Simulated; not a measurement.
Reactions of C₂H₅AlGe (`C#[C][AlH][GeH3]`).

Computed with an electronic-structure code on PBE0-D4/def2-TZVP structures; ΔE is electronic, products minus reactants. CCSD(T)/CBS adds triple-zeta CCSD(T) − MP2 to the extrapolated MP2 energy (def2 sets, frozen cores). This one scheme is used for every species. Functionals use def2-TZVPP. For Ge outer-core shells are correlated without core-valence functions, which leaves a few kJ/mol of doubt a bond. Scalar relativity is left out up to krypton. Each species was taken in one conformer, which may not be the lowest.

```tsv
reaction	B2PLYP (kJ/mol)	LDA (SPW92) (kJ/mol)	revPBE-D4 (kJ/mol)	CCSD(T)/CBS(def2) (kJ/mol)
`C#[C][AlH][GeH3]` + `[ZnH2]` → `[AlH2][GeH3]` + `C#[C][ZnH]`	14	15	18	15
`C#[C][AlH][GeH3]` + `[F][Ge]([F])([F])[SiH3]` → `[SiH3][AlH][GeH3]` + `C#[C][Ge]([F])([F])[F]`	77	71	72	73
`C#[C][AlH][GeH3]` → `[GeH3][Al]1[CH]=[CH]1`	39	-8	17	36
`C#[C][AlH][GeH3]` + `CC(O)=S` → `CC(=S)[O][GeH3]` + `C#[C][AlH2]`	32	53	42	34
`C#[C][AlH][GeH3]` → `C#[C][AlH2]` + `[GeH2]`	190	242	194	201
`C#[C][AlH][GeH3]` + H–F → `[F][AlH][GeH3]` + `C#C`	-129	-122	-114	-122
`C#[C][AlH][GeH3]` + `OBF` → `[F][AlH][GeH3]` + `C#CBO`	-23	-24	-25	-23
`C#[C][AlH][GeH3]` + `N=C=O` → `O=C=[N][GeH3]` + `C#[C][AlH2]`	-15	12	3	-10
`C#[C][AlH][GeH3]` + `Cl[SiH](Cl)Cl` → `Cl[Si](Cl)(Cl)[GeH3]` + `C#[C][AlH2]`	15	13	7	14
`C#[C][AlH][GeH3]` → `[CH]1=[CH][GeH2][AlH]1`	-29	-78	-53	-36
```

Largest T1 diagnostic: 0.018, for `N=C=O`.

Wall times of runs on species here (2 to 11 atoms): revPBE-D4/def2-TZVPP single point (22 runs), 0.15 to 9.5 s each; PBE0-D4/def2-TZVP vibrational analysis (21 runs), 1.2 s to 7.1 min each. They ran on 2 to 4 threads of various AMD EPYC, Arm Neoverse and Intel Xeon processors (where recorded). Some hosts were shared, so the times are rough. The program was a development build.
